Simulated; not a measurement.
Values are calculated unless marked as measured or tabulated.
Initial-state core-level shifts of neutral curium when its valence configuration changes from [Rn] 5f7 6d1 7s2. Level of theory: scalar-relativistic Kohn-Sham, r2SCAN, spin-polarised, spherical densities, finite nucleus; open shells are filled with parallel spins first (spin-orbit coupling, left out, can overturn this in heavy ions); meta-GGA in the generalised Kohn-Sham scheme; Fermi nuclear charge, rms radius 5.8153 fm (a radial shooting solver on a logarithmic mesh with Libxc functionals). Shifts are changes of the shell-averaged eigenvalues in eV (positive: less bound); the change of the density at the nucleus, which sets a Mossbauer isomer shift, is in e/bohr^3, on a base of 9.647e+06.

valence	1s	2p	3s	4d	density at nucleus
5f7 6d1 7p2	-2.714	-2.691	-2.689	-2.691	-401.7
5f7 6d2 7s1	+1.258	+1.287	+1.260	+1.265	-188.4
5f7 6d1 7s1 7p1	-1.225	-1.221	-1.224	-1.224	-175.6
5f7 6d1.5 7s1.5	+0.592	+0.609	+0.595	+0.597	-105.6
5f7.5 6d0.5 7s2	+2.235	+2.342	+2.498	+2.486	-78.9
5f8 7s1 7p1	+3.117	+3.330	+3.626	+3.607	-315.5
5f6 6d2 7s2	-5.171	-5.436	-5.820	-5.747	+189.6

Time and hardware: 8 timed runs behind this needed 0.4 to 0.45 s of wall time each (median 0.43 s), on one thread (processor not recorded).
